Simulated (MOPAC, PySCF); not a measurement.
C5H6O, SMILES `O=C1C=CCC1`, neutral singlet in the gas phase. 

Cartesian coordinates (Å):
SMILES: O=C1CCC=C1
```xyz
12

O     -1.1242     2.2405     0.3410
C     -0.5161     1.2103     0.1654
C      0.9229     1.0647    -0.1383
C      1.2406    -0.2254    -0.2667
C      0.0679    -1.1480    -0.0700
C     -1.1078    -0.2020     0.2185
H      1.5862     1.9120    -0.2336
H      2.2313    -0.6015    -0.4892
H      0.2589    -1.8457     0.7500
H     -0.0935    -1.7623    -0.9600
H     -1.9099    -0.2794    -0.5163
H     -1.5563    -0.3631     1.1993
```
Charge 0, multiplicity 1.

All levels are single points at this geometry (B3LYP-D3(BJ)/def2-TZVP); Pople sets use spherical d functions. Orbital energies aren't observables, and empty levels follow the basis.

B3LYP/3-21G in PySCF gives HOMO (eV) = -6.32.

Question: Estimate the HOMO (eV) from each of these levels: ωB97X-D3(BJ)/def2-TZVP in PySCF; B3LYP/6-311+G** in PySCF; B3LYP/6-31G* in PySCF; BP86/6-31G* in PySCF; PBE/6-31G* in PySCF; HF/3-21G in PySCF; PM3 in MOPAC; PM7 in MOPAC.

Answer: 
```tsv
level	HOMO (eV)
ωB97X-D3(BJ)/def2-TZVP in PySCF	-9.58
B3LYP/6-311+G** in PySCF	-6.90
B3LYP/6-31G* in PySCF	-6.44
BP86/6-31G* in PySCF	-5.19
PBE/6-31G* in PySCF	-5.07
HF/3-21G in PySCF	-10.19
PM3 in MOPAC	-10.50
PM7 in MOPAC	-10.16
```
